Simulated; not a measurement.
Spin states of PbCl2, started from a rough parent molecule geometry. Each multiplicity (1, 3) was relaxed separately from this start (or a copy with other small noise):

```xyz
3

Pb     0.0113    -0.0097     1.0599
Cl     1.1972     1.4632    -0.5237
Cl    -1.2085    -1.4535    -0.5362
```

Charge 0. Energies are electronic, without zero-point terms. Runs at multiplicity 5 are not shown (unconverged, doubtful or too high), so this orders the listed states alone. The multiplicity alone is fixed; the spatial state is the one that the search reached.

Q: Which multiplicity is lowest with PBE0/def2-TZVP with def2 ECPs (unrestricted), and by how much?

A: Singlet < triplet. The singlet lies lowest; the triplet follows 73.9 kcal/mol above it.

| state | ΔE (kcal/mol) | <S²> | point group | bonding | Hessian |
|---|---|---|---|---|---|
| singlet | 0.0 | 0.00 | C2v | same bonds, bent, 99° | minimum |
| triplet | 73.9 | 2.01 | C2v | same bonds, bent, 130° | minimum |

- singlet: distances Pb1–Cl2 2.456 Å, Pb1–Cl3 2.456 Å; angles at Pb1 99°.
- triplet: distances Pb1–Cl2 2.483 Å, Pb1–Cl3 2.483 Å; angles at Pb1 130°.

Spin–orbit coupling is left out, which matters for heavy atoms.
